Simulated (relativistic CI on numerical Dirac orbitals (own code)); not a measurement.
## Electric-dipole transitions in Og109+

Method of calculation: Dirac-Coulomb-Breit CI, separate exchange-only KLI orbitals for each configuration, a model potential for QED, unscaled Slater integrals (own radial code, finite nucleus).

Configurations in the expansion (outside the closed core 1s2): 2s2 2p5, 2s 2p6, 2s2 2p4 3s, 2s2 2p4 3p, 2s2 2p4 3d, 2p6 3s, 2s 2p5 3s, 2s2 2p4 4s, 2p6 3p, 2s2 2p3 3s2, 2s2 2p4 4p, 2s2 2p4 4d, 2p6 3d, 2s 2p5 3p, 2s2 2p4 4f, 2s2 2p3 3s 3p, 2s 2p5 3d, 2s2 2p4 5s, 2s2 2p3 3s 3d, 2s2 2p4 5p, 2s2 2p3 3p2, 2s2 2p4 5d, 2s2 2p4 5f, 2s2 2p4 5g, 2s2 2p3 3p 3d, 2s2 2p3 3d2, 2s 2p4 3s2, 2s 2p5 4s, 2s 2p4 3s 3p, 2s 2p5 4p, 2s 2p5 4d, 2s 2p4 3s 3d, 2s 2p5 4f, 2s 2p4 3p2, 2s 2p4 3p 3d, 2s 2p5 5s. Levels of other configurations are missing.

```
λ vac (Å)                     Lower                        Upper   A (s⁻¹)        gf  Branching (%)
   0.4816     2s2 2p4 3s 2P_3/2 [5]  2s2 2p3 3s 3d 2D°_5/2 [205]  1.48e+16  3.09e+00            n/a
   0.4818     2s2 2p4 3s 4P_5/2 [4]  2s2 2p3 3s 3d 4D°_7/2 [203]  1.35e+16  3.77e+00            n/a
   0.4819    2s2 2p4 3p 2D°_5/2 [7]   2s2 2p3 3p 3d 2F_7/2 [213]  1.59e+16  4.42e+00            n/a
   0.4821    2s2 2p4 3p 4P°_3/2 [8]   2s2 2p3 3p 3d 4P_5/2 [212]  1.53e+16  3.20e+00            n/a
   0.4837       2s2 2p5 2P°_1/2 [2]      2s2 2p4 3d 2P_1/2 [160]  1.98e+16  1.39e+00           99.6
   0.4837       2s2 2p5 2P°_1/2 [2]      2s2 2p4 3d 2D_3/2 [159]  1.98e+16  2.78e+00           99.8
   0.4839         2s 2p6 2S_1/2 [3]      2s 2p5 3d 2P°_3/2 [171]  1.36e+16  1.92e+00           75.4
   0.4840       2s2 2p5 2P°_3/2 [1]       2s2 2p4 3d 2D_5/2 [25]  5.85e+15  1.23e+00           99.9
   0.4856       2s2 2p5 2P°_3/2 [1]       2s2 2p4 3d 2P_3/2 [24]  1.37e+16  1.94e+00           99.9
   0.4856       2s2 2p5 2P°_3/2 [1]       2s2 2p4 3d 2D_5/2 [23]  1.28e+16  2.73e+00          100.0
   1.3531   2s2 2p4 3p 4D°_7/2 [10]       2s2 2p4 4d 4F_9/2 [42]  9.95e+14  2.73e+00           98.4
   1.3851    2s2 2p4 3d 2F_7/2 [15]      2s2 2p4 4f 2G°_9/2 [47]  2.06e+15  5.92e+00           92.4
   1.3859    2s2 2p4 3d 2F_5/2 [16]      2s2 2p4 4f 2G°_7/2 [48]  1.57e+15  3.63e+00           70.1
   1.4851    2s2 2p4 3d 4F_9/2 [20]     2s2 2p4 4f 4G°_11/2 [54]  2.03e+15  8.05e+00           99.2
   1.4852    2s2 2p4 3d 2F_7/2 [21]      2s2 2p4 4f 2G°_9/2 [55]  1.77e+15  5.86e+00           86.6
   1.4888    2s2 2p4 3d 2D_5/2 [25]      2s2 2p4 4f 2F°_7/2 [59]  2.01e+15  5.34e+00           96.5
   2.7258     2s2 2p4 3s 4P_5/2 [4]      2s2 2p4 3p 4D°_7/2 [10]  2.87e+14  2.56e+00           96.9
   3.2002   2s2 2p4 4f 2G°_9/2 [47]     2s2 2p4 5g 2H_11/2 [104]  6.22e+14  1.15e+01           93.3
   3.2866  2s2 2p4 4f 4G°_11/2 [54]     2s2 2p4 5g 4H_13/2 [113]  6.22e+14  1.41e+01           96.7
   3.2874   2s2 2p4 4f 2G°_9/2 [55]     2s2 2p4 5g 2H_11/2 [114]  5.71e+14  1.11e+01           88.8
```

Terms are leading LS components. Brackets give the number of a level in order of energy, since labels repeat. The list gives strong lines, with weight on those to low levels, without lines whose two gauges differ by over a factor of 2.5, among the lowest 309 of 1520 levels, so that lines to higher ones, which can be the strongest, are missing. Levels whose partners in the same complex of configurations lie outside the list can be far off, and so can their lines. Rates are taken at the computed energies, electric ones in the length gauge.

At this charge energies of transitions that change n are usually good to better than 1 %, and those within a shell (Δn = 0) to a few per cent.

LS names give the leading component of a level, which can be under half, so a name can repeat, a term be missing and a line seem to break the LS rules.

The calculation behind this needed 4.8 s of wall time on one thread (processor not recorded).
